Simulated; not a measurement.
Results of a calculation; reference values are marked as such.
All-electron atom: Dy4+ in [Kr] 4d10 4f(5/2: 6, 7/2: 3) 5s2 5p(1/2: 1, 3/2: 4) (not the ground configuration). Level of theory: Dirac Kohn-Sham, BLYP, spin-unpolarised, spherical densities, finite nucleus; Fermi nuclear charge, rms radius 5.2218 fm (a radial shooting solver on a logarithmic mesh with Libxc functionals).

Normalised radial functions P(r) = r R(r) (large component), r in bohr:

| r | 5p3/2 |
|---|---|
| 0.00303 | 0.0057 |
| 0.004593 | 0.0122 |
| 0.006963 | 0.0252 |
| 0.01056 | 0.0500 |
| 0.016 | 0.0930 |
| 0.02426 | 0.1557 |
| 0.03677 | 0.2186 |
| 0.05574 | 0.2181 |
| 0.08449 | 0.0626 |
| 0.1281 | -0.2229 |
| 0.1942 | -0.3103 |
| 0.2943 | 0.1098 |
| 0.4461 | 0.4995 |
| 0.6763 | 0.0196 |
| 1.025 | -0.7995 |
| 1.542 | -0.8960 |
| 2.337 | -0.3997 |
| 3.543 | -0.0658 |

5p3/2: eigenvalue -66.206 eV, 3 radial nodes at r = 0.0932, 0.272, 0.683 bohr, <r> = 1.47 bohr, 90 % of the charge inside 2.13 bohr.

The calculation behind this needed 0.22 s on one thread (processor not recorded).
